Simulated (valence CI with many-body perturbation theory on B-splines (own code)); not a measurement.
**Valence orbitals of Og76+**

Calculated by configuration interaction combined with many-body perturbation theory (CI+MBPT): six valence electrons over a frozen Dirac-Fock core [Kr], radial functions for each j: 7 s, 7 p, 8 d, 6 f, 4 g, 1 h, with the one-electron correlation potential Σ1 (screened to all orders), the two-electron term Σ2, the three-electron term Σ3, Breit, model QED; selected single and double excitations, second order for the rest, scaled by the run's own slope (own B-spline code, finite nucleus).

No measured spectrum was set against this ion. As an estimate, large intervals hold to a few tenths of a per cent, small ones and those within an open d or f shell to about a per cent. Among the levels kept, up to 480 cm⁻¹ of a level comes from second order outside the variational space, and about a tenth of that is noise between levels of different J, which matters for small intervals. The list stops below the first excitations out of the core. Only levels of the ground parity were solved; by the run's estimate the other parity begins above the list, which can be wrong where configurations are misplaced. The start configuration was taken from a lighter ion of the sequence.

These are the spectroscopic orbitals of the CI (the correlating ones are not listed), shaped by the core and the other valence electrons. h is the expectation value of the core's Dirac-Fock operator, without the valence repulsion; Σ1 is computed up to l = 3 at one energy for each symmetry, that of its lowest orbital but kept below the first core excitation, so for empty shells it is not the orbital's own correlation shift; Breit and QED include the response of the core, and the two lowest orbitals of each symmetry also the frequency dependence of Breit exchange, which makes a step in that column.

```csv
Orbital,h (hartree),Σ1 (cm⁻¹),Breit (cm⁻¹),QED (cm⁻¹),⟨r⟩ (bohr)
5s1/2,-185.73,-14686,47185,29631,0.3415
6s1/2,-121.62,-5874,24531,15935,0.5223
7s1/2,-85.83,-3084,14121,9455,0.7429
5p1/2,-181.42,-16491,71246,7897,0.3384
6p1/2,-119.27,-6787,38031,4302,0.5215
7p1/2,-84.412,-3597,21618,2570,0.7444
5p3/2,-159.87,-10272,26739,7930,0.3879
6p3/2,-107.61,-4677,15074,4533,0.5804
7p3/2,-77.391,-2603,11114,2785,0.8139
4d3/2,-250.91,-27625,62094,-2381,0.2152
5d3/2,-153.49,-13388,27915,-658,0.3770
6d3/2,-104.07,-6344,15364,-302,0.5767
4d5/2,-243.01,-24109,39554,610,0.2241
5d5/2,-149.75,-12866,18430,637,0.3876
6d5/2,-101.98,-6019,10369,400,0.5894
4f5/2,-228.77,-50916,27066,-4166,0.1985
5f5/2,-143.37,-13212,11872,-1639,0.3682
4f7/2,-226.17,-39273,12611,-2403,0.2024
5f7/2,-142.1,-11941,5633,-842,0.3725
5g7/2,-137.28,,1273,-842,0.3373
5g9/2,-136.74,,-590,-464,0.3397
```

Among the shells of the start configuration 4d6, Σ1 is largest in size for 4d3/2, where it is 0.050 % of h.

Lowest root of each symmetry, sizes in configuration state functions:

| J | Parity | Roots | Reference | Variational | Second order | Change by selected CI (cm⁻¹) | Change by second order (cm⁻¹) |
| --- | --- | --- | --- | --- | --- | --- | --- |
| 0 | even | 3 | 76 | 20614 | 258305 | -20436 | -29 |
| 1 | even | 2 | 168 | 30953 | 699597 | -16955 | -56 |
| 2 | even | 4 | 273 | 32098 | 1178400 | -18072 | -219 |
| 3 | even | 4 | 300 | 30153 | 1440997 | -16077 | -324 |
| 4 | even | 4 | 321 | 30924 | 1538502 | -16955 | -336 |
| 5 | even | 1 | 272 | 28941 | 1342074 | -17128 | -171 |
| 6 | even | 1 | 232 | 28908 | 1183907 | -16985 | -97 |

Cost: the calculation behind this took 11 min on one thread of Intel Xeon at 2.3 GHz. The host was shared, so the time is rough.
